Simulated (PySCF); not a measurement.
Lowest triplet excitation (TDA) (eV) of eight silicon and germanium compounds: TDA-PBE beside TDA-B3LYP, computed with PySCF for isolated molecules in the bases named; differences from unrounded values. The eight are the first of their class met in an unordered collection, after screening for sound electronic states; none was chosen by its value. Each molecule has one DFT geometry for both levels.

```json
[
 {"molecule": "C2H10N2Si2, SMILES N[Si@@H]1C[SiH2]CN1", "basis": "def2-SVPD", "TDA-B3LYP": "5.51"},
 {"molecule": "CH₇ClOSi₃, SMILES [SiH2]1[Si@H](Cl)[SiH2][C@@H]1O", "basis": "def2-SVPD", "TDA-B3LYP": "4.23"},
 {"molecule": "C₃H₅FOSi, SMILES C#C[Si@H](O)CF", "basis": "def2-SVPD", "TDA-B3LYP": "4.85"},
 {"molecule": "C4H7ClSi, SMILES C=C=C(C)[SiH2]Cl", "basis": "def2-SVPD", "TDA-B3LYP": "4.39"},
 {"molecule": "Se(SH)(OSiH3) (H4OSSeSi), SMILES [SiH3]O[Se]S", "basis": "def2-SVPD", "TDA-B3LYP": "3.17"},
 {"molecule": "C₄H₁₂OSi, SMILES CO[Si@@H](C)CC", "basis": "def2-SVPD", "TDA-B3LYP": "6.70"},
 {"molecule": "C₂H₅F₂NSi, SMILES C/N=C/[SiH](F)F", "basis": "def2-SVPD", "TDA-B3LYP": "3.46"},
 {"molecule": "Ge(H)(F)2(OMe) (CH4F2GeO), SMILES C[O][GeH]([F])[F]", "basis": "def2-SVPD", "TDA-B3LYP": "6.47"}
]
```

Question: Estimate the TDA-PBE values and say how TDA-PBE differs from TDA-B3LYP over the set. (Estimate from the structure and the level; the computed values follow.)

Answer: 
| molecule | TDA-PBE | difference |
|---|---|---|
| C2H10N2Si2, SMILES N[Si@@H]1C[SiH2]CN1 | 4.98 | -0.53 |
| CH₇ClOSi₃, SMILES [SiH2]1[Si@H](Cl)[SiH2][C@@H]1O | 3.91 | -0.31 |
| C₃H₅FOSi, SMILES C#C[Si@H](O)CF | 4.79 | -0.06 |
| C4H7ClSi, SMILES C=C=C(C)[SiH2]Cl | 4.35 | -0.04 |
| Se(SH)(OSiH3) (H4OSSeSi), SMILES [SiH3]O[Se]S | 3.01 | -0.16 |
| C₄H₁₂OSi, SMILES CO[Si@@H](C)CC | 5.98 | -0.72 |
| C₂H₅F₂NSi, SMILES C/N=C/[SiH](F)F | 3.28 | -0.18 |
| Ge(H)(F)2(OMe) (CH4F2GeO), SMILES C[O][GeH]([F])[F] | 5.78 | -0.69 |
TDA-PBE lies below TDA-B3LYP in 8 and above it in 0 of the eight; the mean signed difference is -0.34 and the largest -0.72 eV.
